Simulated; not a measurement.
Reaction (ligand exchange at a Ge–Cl bond): `[F][GeH2][Cl]` + `OC(F)(F)F` → `[F][GeH2][O]C(F)(F)F` + HCl

Calculated with an electronic-structure code (gas phase, PBE0-D4/def2-TZVP geometries, no zero-point term in ΔE). CCSD(T)/CBS is the MP2 limit (def2-TZVPP, def2-QZVPP) plus CCSD(T) − MP2 in def2-TZVPP, frozen cores. This one scheme is used for every species. DFT in def2-TZVPP. B3LYP here is the variant with VWN-RPA as its local correlation; programs differ in this. For Ge outer-core shells are correlated without core-valence functions, which leaves a few kJ/mol of doubt a bond. Scalar relativity is left out up to krypton. Each species was taken in one conformer, which may not be the lowest.

**Question.** Is it downhill or uphill in electronic energy at CCSD(T)/CBS, and by how much? (Best estimate.)

**Answer.** The calculation gave: Uphill: ΔE = +0.35 eV.

**Question.** What do these levels give: ωB97X-V, B3LYP, CCSD(T)/def2-TZVPP, MP2/def2-QZVPP, HF/CBS(def2), MP2/CBS(def2)? (Estimate.)

**Answer.** The program gave: ωB97X-V 0.36, B3LYP 0.42, CCSD(T)/def2-TZVPP 0.32, MP2/def2-QZVPP 0.36, HF/CBS(def2) 0.40, MP2/CBS(def2) 0.38 eV.

Largest T1 diagnostic among the species: 0.012.

In def2-TZVPP, CCSD(T) changes the Hartree–Fock value by −0.09 eV (the triples alone add −0.01 eV) and MP2 changes it by −0.07 eV. The D4 term adds −0.05 eV with B3LYP and −0.03 eV with PBE0; it sums over pairs of atoms, weighted by their polarisabilities, and B3LYP, whose exchange is more repulsive, gets the larger term.

Wall-clock times of runs on species here (2 to 6 atoms): CCSD(T)/def2-QZVPP single point, 0.95 s; PBE0-D4/def2-TZVP vibrational analysis (3 runs), 1.5 to 60 s each. They ran on 2 threads (processor not recorded). The program was a development build.
